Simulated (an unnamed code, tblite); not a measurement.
Complexes of Ta with 0 d electrons: gap (eV) at several levels, gas phase, relaxed structures; the unnamed code, xTB through tblite. Core potentials for Ta in the def2 sets, no spin–orbit coupling. Names give formal oxidation states. The structures are stationary points that may keep the symmetry of their start.

```csv
species,state,geometry,GFN2-xTB,PBE-D4/def2-TZVP,r2SCAN-D4/def2-TZVP,PBE0-D4/def2-SVP,PBE0-D4/def2-TZVP
TaSCl3,singlet,r2SCAN-D4/def2-SVP,2.39,3.43,3.79,5.40,5.32
TaSeCl3,singlet,r2SCAN-D4/def2-SVP,2.24,3.04,3.37,4.88,4.83
TaOCl3 (TaCl3O),singlet,PBE-D4/def2-SVP,3.69,4.63,5.08,6.89,6.82
TaCpOCl2 (C5H5Cl2OTa),singlet,PBE-D4/def2-SVP,2.47,3.49,3.84,5.48,5.43
Ta(NH)F3 (TaNF3H),singlet,r2SCAN-D4/def2-SVP,3.67,5.07,5.53,7.39,7.39
TaCp(OMe)4 (C9H17O4Ta),singlet,PBE0-D4/def2-SVP,3.32,3.65,4.02,5.70,5.71
TaCl2Me3 (C3H9Cl2Ta),singlet,PBE0-D4/def2-SVP,2.40,3.64,4.12,5.86,5.83
```

Task: Estimate the column for PBE-D4/def2-SVP.

Result: TaSCl3 3.52; TaSeCl3 3.10; TaOCl3 (TaCl3O) 4.71; TaCpOCl2 (C5H5Cl2OTa) 3.55; Ta(NH)F3 (TaNF3H) 5.08; TaCp(OMe)4 (C9H17O4Ta) 3.64; TaCl2Me3 (C3H9Cl2Ta) 3.67.

Over the 7 species that have every level, the mean is 2.88 at GFN2-xTB, 3.90 at PBE-D4/def2-SVP, 3.85 at PBE-D4/def2-TZVP, 4.25 at r2SCAN-D4/def2-TZVP, 5.94 at PBE0-D4/def2-SVP, 5.90 at PBE0-D4/def2-TZVP. Orbital gaps grow with the share of exact exchange and aren't one observable across functionals.

Run times on Arm Neoverse processors: PBE0-D4/def2-SVP relaxation in the unnamed code (2 runs, 15 to 31 atoms), 14 s to 2.7 min each on 4 threads. Each time covers all that its run computed. The hosts were shared, and the unnamed code was a development build.
